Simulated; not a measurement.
Isolated molecules relaxed with PBE0-D4/def2-TZVP; ΔE leaves out vibrations. CBS: MP2 limit from def2 TZ/QZ plus the TZ coupled-cluster correction, frozen cores. This one scheme is used for every species. DFT in def2-TZVPP. B3LYP here is the variant with VWN-RPA as its local correlation; programs differ in this. One conformer a species, not always the lowest.

Reaction (ligand exchange at the Si–N bond): `F[SiH](F)N[SiH3]` + `CC(=O)O` → `CC(=O)O[SiH](F)F` + `N[SiH3]`

`F[SiH](F)N[SiH3]`:

```xyz
10

F     2.441    0.270   -1.006
Si    0.867    0.345   -1.199
F     0.624   -0.207   -2.668
N     0.040   -0.611   -0.074
Si   -0.933   -0.103    1.270
H     0.444    1.748   -1.104
H     0.156   -1.612   -0.177
H    -2.308   -0.658    1.169
H    -0.981    1.378    1.229
H    -0.349   -0.551    2.561
```

`CC(=O)O`:

Cartesian coordinates in Å:
```
C -0.592 0.487 0.579
C 0.302 -0.041 -0.498
O 0.572 0.515 -1.526
O 0.793 -1.255 -0.183
H -1.421 -0.204 0.742
H -0.038 0.556 1.517
H -0.969 1.465 0.293
H 1.355 -1.523 -0.923
```

`CC(=O)O[SiH](F)F`:

Z-matrix (Å, degrees):
```
C
C 1 1.490
H 1 1.092 2 109.4
H 1 1.087 2 109.9 3 121.3
H 1 1.092 2 109.6 3 -117.2
O 2 1.200 1 126.3 3 -121.0
O 2 1.354 1 112.6 3 59.1
Si 7 1.658 2 118.1 1 178.9
F 8 1.577 7 103.6 2 -175.5
F 8 1.575 7 110.2 2 70.0
H 8 1.462 7 114.1 2 -56.4
```

`N[SiH3]`:

Z-matrix (Å, degrees):
```
Si
N 1 1.720
H 1 1.486 2 107.9
H 1 1.494 2 116.0 3 -120.3
H 1 1.486 2 107.9 3 119.4
H 2 1.007 1 119.6 3 -168.6
H 2 1.007 1 119.6 3 49.2
```

```tsv
level	ΔE (kJ/mol)
B3LYP-D4	-13.5
PBE	-8.2
MP2/def2-TZVPP	-14.3
CCSD(T)/def2-TZVPP	-14.9
```

Q: What does CCSD(T)/CBS give? (Estimate.)

A: Computed: -14.4 kJ/mol. The listed levels differ from it by 0.9, 6.2, 0.1, -0.5 kJ/mol.

Largest T1 diagnostic among the species: 0.015.

In def2-TZVPP, CCSD(T) changes the Hartree–Fock value by +4.2 kJ/mol (the triples alone add +0.4 kJ/mol) and MP2 changes it by +4.8 kJ/mol.

CCSD(T)/CBS has its own doubt, a few kJ/mol and more with outer-core shells, so smaller differences from it don't rank the levels.

Wall times of runs on species here (7 to 11 atoms): PBE0-D4/def2-TZVPP single point (4 runs), 0.6 to 3.5 s each on 2 to 4 threads, plus one NVIDIA H100 GPU for one of the runs; PBE0-D4/def2-TZVP vibrational analysis (3 runs), 15 to 76 s each on 2 to 4 threads, plus one NVIDIA H100 GPU for one of the runs. They ran on AMD EPYC 7R13 or Arm Neoverse V2 (where recorded). Some hosts and some GPUs were shared, and the program was a development build.
